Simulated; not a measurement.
The numbers below are computed, except where a source is named.
Neutral lanthanum, 57 electrons, occupied as [Xe] 5d1 6s1 6d1 (not the ground configuration).

Level of theory: scalar-relativistic Kohn-Sham, SCAN, spin-polarised, spherical densities, finite nucleus; open shells are filled with parallel spins first (spin-orbit coupling, left out, can overturn this in heavy ions); meta-GGA in the generalised Kohn-Sham scheme; Fermi nuclear charge, rms radius 4.855 fm (a radial shooting solver on a logarithmic mesh with Libxc functionals).

Energy parts (eV):
total: -231142.43
kinetic: 244489.23
electron-nucleus: -559136.50
Hartree: 89059.67
exchange-correlation: -5554.83

Orbitals (lengths in bohr, moments of r in powers of bohr; <r^-3> diverges for s and p1/2; r(max) is where P^2 peaks):
orbital,occ.,eigenvalue (eV),r(max),<r^-3>,<r^4>,<r>
1s up,1,-38815.95,0.01608,-,1.921e-06,0.02507
1s down,1,-38815.94,0.01608,-,1.921e-06,0.02507
2s up,1,-6201.432,0.09084,-,0.0003185,0.1074
2s down,1,-6201.396,0.09084,-,0.0003185,0.1074
2p up,3,-5554.491,0.07315,7489,0.0002329,0.09425
2p down,3,-5554.458,0.07315,7489,0.0002329,0.09425
3s up,1,-1337.120,0.2599,-,0.01299,0.2846
3s down,1,-1337.100,0.2599,-,0.01299,0.2846
3p up,3,-1128.889,0.2545,1490,0.01363,0.2828
3p down,3,-1128.863,0.2545,1490,0.01363,0.2828
3d up,5,-830.4870,0.2104,203.7,0.01148,0.2600
3d down,5,-830.4482,0.2104,203.7,0.01148,0.2600
4s up,1,-275.5288,0.6084,-,0.3385,0.6543
4s down,1,-275.4467,0.6085,-,0.3386,0.6544
4p up,3,-207.4058,0.6353,314.6,0.4458,0.6931
4p down,3,-207.3265,0.6354,314.5,0.4458,0.6932
4d up,5,-108.7074,0.6716,35.40,0.7666,0.7684
4d down,5,-108.6085,0.6716,35.41,0.7654,0.7682
5s up,1,-43.2484,1.413,-,11.21,1.566
5s down,1,-42.9555,1.413,-,10.96,1.561
5p up,3,-26.3466,1.589,45.23,21.56,1.814
5p down,3,-25.8102,1.580,46.54,19.65,1.788
5d up,1,-6.2178,2.261,2.475,160.1,2.828
6s up,1,-6.4472,3.586,-,497.3,4.035
6d up,1,-0.7086,9.980,0.1107,31510,11.38

The highest occupied level is 6d up at -0.709 eV. The density falls to 0.001 e/bohr^3 at r = 4.86 bohr.

Empty levels of this run are not shown, since the potential may be unsettled where no density lies.

The run behind this needed 0.32 s of wall time on one thread (processor not recorded).
